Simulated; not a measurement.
Correlation energies from several functionals, in hartree. Species: P4+ [Ne] 3s1; Tc2+ [Kr] 4d5; B3+ [He]; Mg [Ne] 3s2; Tl3+ [Xe] 4f14 5d10. Method: non-relativistic Kohn-Sham, LDA (Slater exchange, Perdew-Wang correlation), spin-polarised, spherical densities, point nucleus; computed with a radial shooting solver on a logarithmic mesh with Libxc functionals. Every spin shell is full or empty, so the densities are truly spherical. Functionals are evaluated on that one density, not self-consistently.

functional       P4+     Tc2+        B3+        Mg     Tl3+
PW92        -0.93605  -3.8591   -0.16219  -0.88730  -8.3068
Wigner      -0.55049  -2.0910   -0.10589  -0.60485  -4.2509
PBE         -0.40661  -2.1057  -0.046404  -0.40822  -4.8926
PW91        -0.45472  -2.2828  -0.055215  -0.44786  -5.2492
AM05        -0.84512  -3.5862   -0.14136  -0.79765  -7.8348
OP (B88)    -0.45204  -1.9607  -0.069128  -0.44371  -4.2395
TPSS        -0.40809  -2.1058  -0.047399  -0.41280  -4.8902
SCAN        -0.40555  -2.0990  -0.042292  -0.41097  -4.9046
Tao-Mo      -0.36897  -2.0246  -0.032206  -0.36802  -4.7852

Timing: 5 timed runs behind this took 0.1 to 0.38 s of wall time each (median 0.18 s), on one thread (processor not recorded).
